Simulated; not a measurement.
Cost and result up the ladder for W(NH)2(CH2SiH3)2 (C₂H₁₂N₂Si₂W) (19 atoms). Charge 0, multiplicity 1. Geometry: r2SCAN-D4/def2-SVP.

```xyz
19

W    -0.008    0.218    0.072
N    -1.629    0.908    0.114
H    -2.297    1.657    0.287
N     1.259    1.328    0.588
H     1.603    2.224    0.927
C     0.394   -0.306   -1.940
Si    0.347    1.057   -3.235
H     1.401   -0.772   -1.956
H    -0.354   -1.075   -2.220
H    -1.017    1.662   -3.305
H     1.331    2.132   -2.906
H     0.686    0.525   -4.595
C     0.006   -1.423    1.410
Si   -0.414   -1.094    3.215
H    -0.725   -2.157    1.014
H     1.019   -1.871    1.360
H     0.526   -0.093    3.803
H    -1.808   -0.572    3.337
H    -0.318   -2.349    4.030
```

The program on 4 threads of Arm Neoverse V1 on a shared host. Times are rough, and most runs start from the orbitals of an earlier one. ωB97M-V/def2-TZVP serves as the yardstick here, not as an exact answer. Differences are given only for rows in sets of like size (and for xTB, whose basis is part of the method), since another set adds its own error. Binding counts from free atoms at the same level (W quintet, N quartet, H doublet, C triplet, Si triplet; other spins of the atoms weren't run), without zero-point energy or a counterpoise term.

In the def2 sets W takes a core potential; there is no spin–orbit coupling. Correlated methods freeze 14 core orbitals; core or outer-core shells of W are correlated, in sets that lack core-valence functions. The rows differ in basis, and correlated rows in double-zeta sets carry the largest basis error.

Correlated methods converge slowly with the basis, most of all in double-zeta sets.

| level | functions | wall time |
| --- | --- | --- |
| MP2/def2-TZVP | 310 | 10 s |
| CAM-B3LYP-D4/def2-TZVP | 310 | 12 s |
| ωB97M-V/def2-TZVP | 310 | 28 s |
| CCSD(T)/def2-SVP | 184 | 2.5 min |

**Question.** Estimate what each level gives for the binding energy per atom (eV).

**Answer.** 
| level | binding energy per atom (eV) | difference from ωB97M-V/def2-TZVP (eV) | remarks |
| --- | --- | --- | --- |
| MP2/def2-TZVP | 3.66 | -0.03 | test for broken spin undecided |
| CAM-B3LYP-D4/def2-TZVP | 3.71 | 0.02 | – |
| ωB97M-V/def2-TZVP | 3.68 | 0.00 | – |
| CCSD(T)/def2-SVP | 3.49 | – | test for broken spin undecided |
